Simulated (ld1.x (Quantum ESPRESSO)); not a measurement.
The numbers below are computed, except where a source is named.
## Pseudopotentials across the periodic table

Generated with ld1.x 7.5 (TM, RRKJ, ultrasoft, PAW), atompaw 4.2 or ONCVPSP 4.0.1. The cutoff is in Ry: for ld1.x and atompaw files where the sum of valence levels is converged to 10 mRy in a Bessel basis, for ONCV files where the hardest occupied wave has 1 mHa per electron of residual kinetic energy. The error is the largest all-electron minus pseudo excitation energy over each file’s own four to seven test configurations (ionisations up to +4, promotions, holes and added fractions of an electron), all of which were solved. The labels leave out finer settings (local radius, basis sizes, second energies), which also bear on the numbers. Spin-polarised tests are not counted. The rows are a selection from randomly drawn settings: files with unsolved tests, undetermined cutoffs or missed reference levels are left out.

```tsv
element	potential	cutoff (Ry)	largest error (meV)	bound ghosts
He	TM, LDA (PZ), scalar-relativistic, rc 0.45/0.50 (sp), local s, core correction no, reference 1s2	180	-0.3	none
P	TM, PBE, scalar-relativistic, rc 1.30/1.90/1.60 (spd), local p, core correction yes, reference 3s2 3p3	35	+175	none
Sc	TM semilocal, LDA (PZ), scalar-relativistic, rc 2.60/3.70/1.80/3.20 (spdf), local d, core correction yes, reference 3d1 4s2 4p0	50	-281	none
Ga	TM, PBEsol, fully relativistic, rc 2.30/3.70/3.30 (spd), local smoothed, core correction no, reference 4s2 4p1	10	+71	none
Sn	TM, BP86, scalar-relativistic, rc 1.95/2.20 (sp), local p, core correction yes, reference 5s2 5p2	21	-321	none
At	TM, Wu–Cohen, scalar-relativistic, rc 1.85/1.75/1.00/1.90 (spdf), local s, core correction no, reference 5d10 6s1.75 6p5.25	100	-167	none
```

(1) Fill in the row for Sb: TM, PBE, scalar-relativistic, rc 1.70/2.05/1.15 (spd), local s, core correction yes, reference 4d10 5s2 5p3.

(2) Fill in the row for V: PAW, PBEsol, scalar-relativistic, rc 2.75/2.70/1.50 (spd), local smoothed, core correction yes, reference 3d3 4s2 4p0.

Results:

(1) cutoff 110 Ry, largest error -437 meV, bound ghosts: none.

(2) cutoff 40 Ry, largest error -541 meV, bound ghosts: none.

Cost: 8 timed runs behind this took 0.48 to 4.8 s of wall time each (median 2.1 s), on one thread (processor not recorded).
